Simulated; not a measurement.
Gas-phase electronic energies from the program, PBE0-D4/def2-TZVP geometries. CBS: MP2 limit from def2 TZ/QZ plus the TZ coupled-cluster correction, frozen cores. Functionals use def2-TZVPP. B3LYP here is the variant with VWN-RPA as its local correlation; programs differ in this. One conformer a species, not always the lowest.

`BCSCF` + `BNC` → `BN(C)CF` + `BCS`  (substitution at a C–S bond)

`BCSCF`:

Cartesian coordinates in Å:
```
B -1.102 -0.574 1.816
C -0.555 0.055 0.508
S 0.669 -0.938 -0.359
C 1.148 0.191 -1.646
F 1.887 1.260 -1.177
H -0.583 -1.517 2.335
H -2.047 -0.060 2.338
H -1.365 0.363 -0.162
H -0.084 0.992 0.852
H 0.269 0.598 -2.151
H 1.762 -0.373 -2.353
```

`BNC`:

Z-matrix (Å, degrees):
```
C
N 1 1.444
H 1 1.090 2 109.0
H 1 1.094 2 111.6 3 119.5
H 1 1.094 2 111.6 3 -119.5
B 2 1.383 1 126.9 3 0.1
H 2 1.008 1 113.9 3 -179.9
H 6 1.197 2 118.8 1 180.0
H 6 1.199 2 118.9 1 -0.0
```

`BN(C)CF`:

Z-matrix (Å, degrees):
```
C
N 1 1.452
H 1 1.092 2 110.8
H 1 1.095 2 110.6 3 120.0
H 1 1.088 2 109.3 3 -120.1
C 2 1.421 1 114.2 3 -60.5
B 2 1.392 1 123.8 3 118.6
F 6 1.386 2 110.8 1 67.9
H 6 1.089 2 109.7 1 -172.9
H 6 1.096 2 111.0 1 -49.9
H 7 1.196 2 119.0 1 1.6
H 7 1.196 2 118.6 1 -179.2
```

`BCS`:

Cartesian coordinates in Å:
```
B -0.956 -0.126 0.399
C 0.430 -0.452 -0.207
S 1.475 0.901 -0.806
H -1.294 0.992 0.664
H -1.694 -1.035 0.650
H 0.322 -1.187 -1.013
H 0.957 -1.001 0.591
H 0.760 1.907 -0.278
```

| level | ΔE (kcal/mol) | difference from CCSD(T)/CBS |
| --- | --- | --- |
| PBE-D4 | 2.4 | 1.6 |
| r2SCAN-D4 | 1.8 | 1.0 |
| PBE0-D4 | 1.5 | 0.7 |
| B3LYP-D4 | 1.4 | 0.6 |
| ωB97X-V | 0.7 | -0.1 |
| ωB97M-V | 1.0 | 0.2 |
| B2PLYP | 1.1 | 0.3 |
| PBE | 2.6 | 1.8 |
| r2SCAN | 1.8 | 1.0 |
| PBE0 | 1.7 | 0.9 |
| B3LYP | 1.7 | 0.9 |
| HF/def2-TZVPP | -0.4 | -1.2 |
| MP2/def2-TZVPP | 0.3 | -0.5 |
| SCS-MP2/def2-TZVPP | 0.1 | -0.7 |
| CCSD/def2-TZVPP | -0.5 | -1.3 |
| CCSD(T)/def2-TZVPP | -0.3 | -1.1 |
| HF/def2-QZVPP | -0.3 | -1.1 |
| MP2/def2-QZVPP | 0.9 | 0.1 |
| SCS-MP2/def2-QZVPP | 0.7 | -0.1 |
| HF/CBS(def2) | -0.3 | -1.1 |
| MP2/CBS(def2) | 1.4 | 0.6 |
| CCSD/CBS(def2) | 0.6 | -0.2 |
| CCSD(T)/CBS | 0.8 | 0 |

Largest T1 diagnostic among the species: 0.012.

From PBE to PBE0 (25 % exact exchange), in def2-TZVPP and without D4, ΔE moves by −0.9 kcal/mol.

CCSD(T)/CBS has its own doubt, a few kJ/mol and more with outer-core shells, so smaller differences from it don't rank the levels.

Wall-clock times of runs on species here (8 to 12 atoms): PBE-D4/def2-TZVPP single point (4 runs), 0.9 to 2 s each; B3LYP-D4/def2-TZVPP single point (4 runs), 1.1 to 3.8 s each; B97M-V/def2-TZVPP single point (2 runs), 2.5 to 8 s each; wB97M-V/def2-TZVPP single point (4 runs), 3 to 10 s each; PBE0-D4/def2-TZVP relaxation (4 runs), 4.7 to 80 s each; CCSD(T)/def2-TZVPP single point (4 runs), 10 s to 2.5 min each. They ran on 2 to 4 threads of Arm Neoverse V1 or Arm Neoverse V2. The hosts were shared, so the times are rough. The program was a development build.
